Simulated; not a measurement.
Mulliken charges of C3H6Si (`CC#C[SiH3]`) from r2SCAN/def2-TZVPP (PBE0-D4/def2-TZVP geometry).

```tsv
atom	x (Å)	y (Å)	z (Å)	charge (e)
C1	-0.786	1.788	-1.068	-0.238
C2	-0.273	0.626	-0.376	-0.268
C3	0.156	-0.345	0.203	0.070
Si4	0.804	-1.801	1.070	0.403
H5	-0.095	2.630	-0.978	0.082
H6	-1.750	2.094	-0.653	0.082
H7	-0.927	1.577	-2.131	0.082
H8	0.230	-3.038	0.483	-0.071
H9	0.443	-1.735	2.509	-0.071
H10	2.283	-1.847	0.944	-0.071
```

Task: By hand: the dipole of these point charges (1 e Å = 4.8032 D).

Result: Σ q r = (0.158, -0.357, 0.212) e Å, of length 0.444 e Å = 2.13 D.

Task: How does the dipole of the full density compare? (An estimate is asked.)

Result: the program gave: (-0.129, 0.294, -0.175) e Å, 1.76 D; the point charges give 1.21 times that, at 180° from its direction, so they point the opposite way.

Point charges leave out the atoms' own dipoles, such as those of lone pairs, and Mulliken's split depends on the basis, so the two needn't agree.

Wall-clock times of runs on this molecule (10 atoms): PBE0-D4/def2-TZVPP single point, 3.3 s; PBE0-D4/def2-TZVP relaxation, 24 s; PBE0-D4/def2-TZVP vibrational analysis, 2.7 min. They ran on 2 threads of Arm Neoverse V1. The hosts were shared, so the times are rough. The program was a development build.
